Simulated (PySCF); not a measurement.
C5H9NO.
Numbering: `[CH3:1][C@@H:2]1[CH2:3][CH2:4][NH:5][C:6]1=[O:7]` (hydrogens: H8, H9, H10 on C1; H11 on C2; H12, H13 on C3; H14, H15 on C4; H16 on N5)

Computed geometry: GFN2-xTB, gas phase.

What internal coordinates does the optimisation give?

```csv
bond,length (pm)
C1–C2,152.2
C2–C3,153.2
C3–C4,153.3
C4–N5,144.2
N5–C6,135.0
C6=O7,120.8
C2–C6,153.0
"C1–H8, C1–H9, C1–H10",108.7
C2–H11,109.6
C3–H12,108.8
C3–H13,109.1
C4–H14,109.3
C4–H15,109.9
N5–H16,100.7
```

Bonds in one row agree within 1 pm and their mean is given. A selection of angles:
```csv
angle,degrees
C2–C1–H8,110.4
C2–C1–H10,110.8
H8–C1–H9,108.2
H8–C1–H10,108.8
C1–C2–C3,114.8
C1–C2–C6,112.0
C1–C2–H11,109.2
C3–C2–C6,103.6
C3–C2–H11,110.4
C6–C2–H11,106.5
C2–C3–C4,104.1
C2–C3–H12,112.9
C2–C3–H13,109.3
C4–C3–H12,112.2
C4–C3–H13,109.8
H12–C3–H13,108.5
C3–C4–N5,102.7
C3–C4–H14,112.6
C3–C4–H15,111.3
N5–C4–H14,110.9
N5–C4–H15,110.8
H14–C4–H15,108.5
C4–N5–C6,115.0
C4–N5–H16,122.3
C6–N5–H16,122.1
N5–C6–O7,125.7
C2–C6–N5,107.2
C2–C6–O7,127.1
```

Torsions: C1–C2–C3–C4 -147° (anticlinal); C2–C3–C4–N5 26° (synperiplanar); C3–C4–N5–C6 -19° (synperiplanar); C4–N5–C6–O7 -177° (antiperiplanar); C1–C2–C6–N5 139° (anticlinal).

N5 (amide nitrogen) is planar (angles 122.3°, 122.1° and 115.0°, sum 359.4°, 0.05 Å off the plane of its three neighbours). The 2 C–N bonds span 1.350 Å (N5–C6, drawn single) to 1.442 Å (C4–N5, drawn single), a spread of 0.092 Å. Of the pairs four or more bonds apart, O7···H9 is among the closest relative to their van der Waals radii: 2.73 Å, 100 % of the sum of Bondi's values. The 5-membered ring C2–C3–C4–N5–C6 has internal angles of 102.7° to 115.0°; it is puckered, 0.12 Å rms from its mean plane, widest ring torsion 26°.

Point group: C1 (no symmetry element, even within 0.4 Å). Whether it is a minimum is left open (no frequencies). One conformer, not necessarily the lowest.

Timing: the B3LYP/pcJ-1 indirect spin-spin coupling run behind this (16 atoms in its input) took 84 s of wall time on one thread (processor not recorded).
